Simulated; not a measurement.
Reaction (cleavage of the Si–Si bond): `O[SiH2][SiH](O)[SiH3]` + `NC(=O)S` → `O=C(S)N[SiH3]` + `O[SiH2][SiH2]O`

Computed with an electronic-structure code on PBE0-D4/def2-TZVP structures; ΔE is electronic, products minus reactants. CBS: MP2 limit from def2 TZ/QZ plus the TZ coupled-cluster correction, frozen cores. DFT in def2-TZVPP. B3LYP here is the variant with VWN-RPA as its local correlation; programs differ in this. Each species was taken in one conformer, which may not be the lowest.

`O[SiH2][SiH](O)[SiH3]`:

```xyz
13

O     2.104   -0.683   -1.436
Si    0.676   -1.302   -0.846
Si   -0.437    0.707   -0.332
O     0.763    1.852   -0.284
Si   -1.554    0.636    1.721
H     2.804   -1.292   -1.675
H    -0.007   -2.154   -1.862
H     0.935   -2.170    0.339
H    -1.430    1.015   -1.405
H     1.573    1.587   -0.730
H    -2.188    1.941    2.054
H    -0.617    0.263    2.815
H    -2.621   -0.401    1.640
```

`NC(=O)S`:

```xyz
7

N     0.597   -0.648    0.223
C    -0.085    0.499    0.467
O     0.068    1.183    1.443
S    -1.311    0.981   -0.750
H     0.617   -1.063   -0.690
H     1.360   -0.849    0.849
H    -1.245   -0.103   -1.541
```

`O=C(S)N[SiH3]`:

Z-matrix (Å, degrees):
```
Si
N 1 1.761
H 1 1.479 2 110.9
H 1 1.485 2 103.4 3 -118.1
H 1 1.479 2 110.9 3 123.9
C 2 1.358 1 117.4 3 -61.9
H 2 1.005 1 123.2 3 118.1
S 6 1.785 2 119.1 1 180.0
O 6 1.208 2 122.0 1 -0.0
H 8 1.343 6 98.5 2 -0.1
```

`O[SiH2][SiH2]O`:

```xyz
10

O     1.037    0.153   -1.390
Si   -0.539    0.409   -0.912
Si   -0.374   -0.333    1.317
O     1.231   -0.669    1.521
H     1.290    0.383   -2.285
H    -1.485   -0.370   -1.762
H    -0.910    1.846   -1.064
H    -1.200   -1.547    1.562
H    -0.804    0.703    2.294
H     1.754   -0.576    0.720
```

| level | ΔE (kJ/mol) |
| --- | --- |
| B2PLYP | -54.7 |
| PBE0 | -35.9 |
| B3LYP | -48.3 |
| MP2/def2-TZVPP | -62.2 |
| CCSD/def2-TZVPP | -56.1 |
| CCSD(T)/def2-TZVPP | -54.9 |
| MP2/def2-QZVPP | -62.3 |
| HF/CBS(def2) | -68.0 |

Problem. What does CCSD(T)/CBS give? (Estimate.)

Solution. Computed: -54.1 kJ/mol. The listed levels differ from it by -0.6, 18.2, 5.8, -8.1, -2.0, -0.8, -8.2, -13.9 kJ/mol.

Largest T1 diagnostic among the species: 0.015.

From PBE to PBE0 (25 % exact exchange), in def2-TZVPP and without D4, ΔE moves by −6.1 kJ/mol. In def2-TZVPP, CCSD(T) changes the Hartree–Fock value by +11.4 kJ/mol (the triples alone add +1.2 kJ/mol) and MP2 changes it by +4.0 kJ/mol.

CCSD(T)/CBS has its own doubt, a few kJ/mol and more with outer-core shells, so smaller differences from it don't rank the levels.

Wall-clock times of runs on species here (7 to 13 atoms): PBE0-D4/def2-TZVPP single point (4 runs), 2.1 to 5.5 s each on 2 to 4 threads; MP2/def2-QZVPP single point (4 runs), 11 to 37 s each on 2 to 4 threads; PBE0-D4/def2-TZVP relaxation (4 runs), 20 s to 2.3 min each on 2 to 4 threads; CCSD(T)/def2-TZVPP single point (4 runs), 36 s to 5.7 min each on 2 to 4 threads; PBE0-D4/def2-TZVP vibrational analysis (2 runs), 62 s to 3 min each on 2 threads. They ran on Arm Neoverse V1 or Arm Neoverse V2 (where recorded). Some hosts were shared, and the program was a development build.
